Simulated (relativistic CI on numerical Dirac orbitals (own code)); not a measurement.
Th40+: computed level list

These numbers are calculated, not measured: Dirac-Coulomb-Breit CI, KLI orbitals optimised for each configuration, model QED, unscaled Slater integrals (own radial code, finite nucleus).

CI space (outside the closed core [Ar] 3d10): 4s2.4p6.4d10.4f4, 4s2.4p6.4d10.4f3.5s, 4s2.4p5.4d10.4f5, 4s2.4p6.4d10.4f2.5s2, 4s2.4p6.4d10.4f2.5s.5p, 4s.4p6.4d10.4f5, 4s2.4p6.4d10.4f3.5d, 4s2.4p6.4d10.4f2.5p2, 4s2.4p6.4d9.4f3.5s2, 4s2.4p6.4d10.4f3.6s. Levels of other configurations are missing.

| No. | Configuration | Term | J | E (cm⁻¹) | % | Next component (%) | Lifetime (s) |
| --- | --- | --- | --- | --- | --- | --- | --- |
| 41 | 4s2.4p6.4d10.4f4 | 3M | 10 | 267926 | 59 | 41 1N | 2.01e-03 |
| 42 | 4s2.4p6.4d10.4f4 | 3H | 4 | 272811 | 33 | 25 3G | 4.13e-05 |
| 43 | 4s2.4p6.4d10.4f4 | 3H | 4 | 278606 | 41 | 20 3F | 6.23e-05 |
| 44 | 4s2.4p6.4d10.4f4 | 3K | 6 | 279949 | 41 | 40 5G | 8.11e-05 |
| 45 | 4s2.4p6.4d10.4f4 | 3K | 7 | 280753 | 58 | 25 5I | 2.12e-05 |
| 46 | 4s2.4p6.4d10.4f4 | 3H | 5 | 288800 | 57 | 21 3G | 1.10e-04 |
| 47 | 4s2.4p6.4d10.4f4 | 5I | 8 | 290875 | 39 | 26 3M | 2.96e-05 |
| 48 | 4s2.4p6.4d10.4f4 | 3G | 4 | 291483 | 53 | 15 3H | 4.79e-05 |
| 49 | 4s2.4p6.4d10.4f4 | 3F | 3 | 291827 | 39 | 35 3G | 8.38e-05 |
| 50 | 4s2.4p6.4d10.4f4 | 3I | 5 | 292560 | 45 | 20 1H | 6.12e-05 |
| 51 | 4s2.4p6.4d10.4f4 | 3F | 2 | 303134 | 41 | 23 1D | 4.46e-05 |
| 52 | 4s2.4p6.4d10.4f4 | 5D | 3 | 305112 | 30 | 29 3G | 5.59e-05 |
| 53 | 4s2.4p6.4d10.4f4 | 1L | 8 | 310630 | 53 | 46 3K | 2.04e-04 |
| 54 | 4s2.4p6.4d10.4f4 | 5D | 0 | 312898 | 50 | 28 3P | 2.08e-05 |
| 55 | 4s2.4p6.4d10.4f4 | 3K | 7 | 317415 | 64 | 33 3I | 1.12e-04 |
| 56 | 4s2.4p6.4d10.4f4 | 3L | 9 | 324759 | 70 | 30 3M | 5.07e-05 |
| 57 | 4s2.4p6.4d10.4f4 | 3F | 3 | 325494 | 49 | 30 3D | 3.35e-05 |
| 58 | 4s2.4p6.4d10.4f4 | 3D | 1 | 325615 | 54 | 34 3P | 2.29e-05 |
| 59 | 4s2.4p6.4d10.4f4 | 3G | 4 | 326205 | 52 | 18 3H | 2.65e-05 |
| 60 | 4s2.4p6.4d10.4f4 | 3H | 6 | 326875 | 48 | 21 3I | 6.09e-05 |
| 61 | 4s2.4p6.4d10.4f4 | 3P | 2 | 327111 | 37 | 32 3F | 2.95e-05 |
| 62 | 4s2.4p6.4d10.4f4 | 3H | 5 | 329840 | 47 | 37 3G | 4.75e-05 |
| 63 | 4s2.4p6.4d10.4f4 | 1G | 4 | 335456 | 27 | 24 3F | 5.32e-05 |
| 64 | 4s2.4p6.4d10.4f4 | 3I | 5 | 335866 | 31 | 20 3G | 2.48e-05 |
| 65 | 4s2.4p6.4d10.4f4 | 3H | 6 | 340974 | 35 | 35 3I | 6.00e-05 |
| 66 | 4s2.4p6.4d10.4f4 | 3F | 3 | 341093 | 45 | 30 3D | 3.62e-05 |
| 67 | 4s2.4p6.4d10.4f4 | 3P | 2 | 349798 | 28 | 25 3F | 5.86e-05 |
| 68 | 4s2.4p6.4d10.4f4 | 1K | 7 | 352932 | 47 | 45 3I | 4.30e-05 |
| 69 | 4s2.4p6.4d10.4f4 | 3P | 1 | 355108 | 57 | 26 3D | 3.15e-05 |
| 70 | 4s2.4p6.4d10.4f4 | 1N | 10 | 361046 | 59 | 41 3M | 4.81e-05 |
| 71 | 4s2.4p6.4d10.4f4 | 3F | 4 | 361489 | 29 | 20 1G | 3.28e-05 |
| 72 | 4s2.4p6.4d10.4f4 | 1G | 4 | 371292 | 40 | 30 3F | 4.53e-05 |
| 73 | 4s2.4p6.4d10.4f4 | 3H | 6 | 373447 | 39 | 24 5G | 3.08e-05 |
| 74 | 4s2.4p6.4d10.4f4 | 1D | 2 | 378259 | 39 | 30 3D | 3.73e-05 |
| 75 | 4s2.4p6.4d10.4f4 | 1I | 6 | 381191 | 38 | 29 3H | 4.62e-05 |
| 76 | 4s2.4p6.4d10.4f4 | 3H | 4 | 382143 | 27 | 21 3F | 2.68e-05 |
| 77 | 4s2.4p6.4d10.4f4 | 3H | 5 | 382533 | 38 | 27 3G | 2.31e-05 |
| 78 | 4s2.4p6.4d10.4f4 | 3G | 3 | 383065 | 58 | 30 3F | 2.00e-05 |
| 79 | 4s2.4p6.4d10.4f4 | 3G | 5 | 389179 | 52 | 31 3H | 3.38e-05 |
| 80 | 4s2.4p6.4d10.4f4 | 3K | 8 | 395524 | 44 | 31 1L | 2.12e-05 |
| 81 | 4s2.4p6.4d10.4f4 | 1D | 2 | 399059 | 36 | 33 3F | 2.87e-05 |
| 82 | 4s2.4p6.4d10.4f4 | 3G | 3 | 402138 | 35 | 28 3F | 2.41e-05 |
| 83 | 4s2.4p6.4d10.4f4 | 3K | 8 | 405739 | 51 | 40 1L | 3.64e-05 |
| 84 | 4s2.4p6.4d10.4f4 | 3I | 7 | 416802 | 65 | 26 3K | 4.38e-05 |
| 85 | 4s2.4p6.4d10.4f4 | 3F | 4 | 420152 | 44 | 33 1G | 4.00e-05 |

Energies count from the lowest computed level; lifetimes are radiative, by E1, M1, E2, M2 decay to levels of this space only.

The mean weight of the leading LS term, summed over parents, in these 45 levels is 45 %, and that of the leading jj configuration (from the same eigenvectors) 73 %, so jj coupling describes them better and the LS labels are nominal.

At this charge energies of transitions that change n are usually good to better than 1 %, and those within a shell (Δn = 0) to a few per cent. Terms inside the open d or f shell come out 10 to 20 % too wide with unscaled integrals.

LS names give the leading component of a level, which can be under half, so a name can repeat, a term be missing and a line seem to break the LS rules.

Time and hardware: the run behind this needed 1.6 s of wall time on one thread (processor not recorded).
